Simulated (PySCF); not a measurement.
La(NC)3 at several levels of theory

Computed with PySCF 2.14.0 (density fitting, no spin-orbit coupling) at the geometry relaxed with PBE0:

```xyz
7
La(NC)3 (singlet)
La    0.0000    0.0000    0.0000
N     2.3461    0.0000    0.0000
C     3.5323    0.0000    0.0000
N    -1.1730    2.0318    0.0000
C    -1.7661    3.0591    0.0000
N    -1.1731   -2.0318    0.0000
C    -1.7662   -3.0591    0.0000
```

```
 level                                           basis    state  HOMO (eV)  gap (eV)  charge on La1 (e)  population of f-type functions on La1 (core shells left out)  dipole about the centre of mass (D)  largest force component (eV/Å)
  PBE0  La def2-SVP with ECP46, N def2-SVP, C def2-SVP  singlet      -8.56      5.09               1.39                                                          0.13                                 0.00                            0.00
revPBE                                        the same  singlet      -6.94      2.79               1.23                                                          0.13                                 0.00                            1.61
```

Charges are Mulliken's, which hang on the basis. The relaxation used the grid (50, 194), these runs (75, 302) or, all-electron (x2c bases, spin-free X2C Hamiltonian), (99, 590).

**Question.** What does r2SCAN with La def2-SVP with ECP46, N def2-SVP, C def2-SVP give here?

**Answer.** state singlet, HOMO (eV) -7.37, gap (eV) 3.63, charge on La1 (e) 1.38, population of f-type functions on La1 (core shells left out) 0.12, dipole about the centre of mass (D) 0.00, largest force component (eV/Å) 0.45. Time: 31 s on 2 threads of Intel(R) Xeon(R) Processor @ 2.50GHz (Skylake/Cascade Lake), on a shared host, from an already converged density.

In the first row's basis the gap widens with exact exchange: 2.8 to 3.6 eV for revPBE, r2SCAN (none); 5.1 eV for PBE0 (a fixed share).

A frequency check found unstable modes (1, the lowest at -34 cm⁻¹), so the relaxed geometry is a saddle point, or these are noise.
